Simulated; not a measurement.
All-electron atom: Rf IX in [Rn] 5f10.

Calculated with a radial shooting solver on a logarithmic mesh with Libxc functionals: non-relativistic Kohn-Sham, LDA (Slater exchange, Perdew-Wang correlation), spin-unpolarised, spherical densities, point nucleus; relativity is left out, which matters for an element this heavy.

Energy parts (Ry):
part                        energy
total                  -68622.5464
kinetic                 68606.4478
electron-nucleus      -161946.2776
Hartree                 25749.0429
exchange-correlation    -1031.7595

Orbitals (lengths in bohr, moments of r in powers of bohr; r(max) is where P^2 peaks; r(90%) holds 90 % of the orbital's charge):
orbital,occ.,eigenvalue (Ry),<r^4>,r(90%),r(max)
1s,2,-9529.101,2.001e-07,0.0258,0.009655
2s,2,-1702.425,0.00003068,0.0926,0.05206
2p,6,-1654.555,0.00001887,0.0821,0.04021
3s,2,-453.6821,0.0009493,0.217,0.1396
3p,6,-429.5396,0.0008126,0.209,0.1305
3d,10,-384.2734,0.0005049,0.187,0.1011
4s,2,-128.8098,0.01678,0.442,0.2998
4p,6,-117.1665,0.01679,0.443,0.2954
4d,10,-95.28467,0.01633,0.442,0.2813
4f,14,-64.57362,0.01404,0.428,0.2327
5s,2,-36.01233,0.2525,0.868,0.5949
5p,6,-31.10598,0.2896,0.900,0.6066
5d,10,-22.27461,0.4024,0.981,0.6331
5f,10,-11.31606,0.9421,1.22,0.6977
6s,2,-11.52468,4.379,1.77,1.203
6p,6,-9.87145,5.811,1.91,1.277

The highest occupied level is 6p at -134.31 eV. For comparison, the ionisation energy in NIST's Atomic Spectra Database is 146 eV (theoretical). In exact Kohn-Sham theory the highest level is minus the ionisation energy, but local and semilocal functionals leave it too shallow, through self-interaction and a potential that decays too fast; potentials with the right tail come closer. Virial ratio -V/T = 2.00023. Summed over all electrons, <r^2> = 35.86 bohr^2, which gives a Langevin (diamagnetic) susceptibility term of -28.4 x 10^-6 cm^3/mol. The electron density at the nucleus is 8.144e+05 e/bohr^3.

Beside tabulated values, note that spin-unpolarised runs miss the spin-polarisation part of the exchange energy of open shells.

Cost: the calculation behind this took 0.18 s of wall time on one thread (processor not recorded).
